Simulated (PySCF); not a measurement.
Substituent chemical shifts

Parent skeleton `[CH3:1][O:2][BH:3][O:4][CH3:5]`; one hydrogen on atom 3 is replaced by X. Hydrogens on one atom are averaged.

PySCF calculation with geometry from PBE0-D3(BJ)/def2-SVP and shieldings: GIAO PBE0/pcSseg-1; single conformer, no solvent, non-relativistic, averaged over atoms made equivalent by symmetry, fast rotation or ring inversion.

Scale: ¹³C (184.41 ppm) and ¹H (31.27 ppm) vs TMS; ¹⁷O (334.56 ppm) against H2O; BF3·OEt2 for ¹¹B (100.73 ppm) (reference shieldings calculated alike).

Parent (X = H): C1/C5 56.1, O2/O4 120.2, B3 27.4, H(C1)/H(C5) 3.70 ppm. Effects are Δδ = δ(X) − δ(H), positive for deshielding.

Q: Order these by the shift of H(C1)/H(C5), most shielded first.
A. X = OiPr
B. X = NHCHO
C. X = OCHF2
D. X = OH

A: A (-0.24 ppm), D (-0.10 ppm), C (+0.05 ppm), B (+0.35 ppm).

Q: Order these by the shift of O2/O4, most shielded first.
A. X = BF2
B. X = OiPr
C. X = OH
D. X = N=CH2
E. X = OCHF2
F. X = NHCHO

A: C (-60.7 ppm), E (-54.9 ppm), B (-52.4 ppm), F (-45.0 ppm), D (-40.4 ppm), A (+1.7 ppm).

Experimental scales use liquid or dissolved standards, which lie at an offset from isolated H2O (liquid H2O: subtract about 36 ppm).

Cost: 8 timed runs behind this (PBE0/pcSseg-1 NMR shielding; inputs of 12 to 22 atoms) needed 11 to 80 s of wall time each (median 36 s), on one thread of various Arm Neoverse and Intel Xeon processors. The hosts were shared with other jobs.
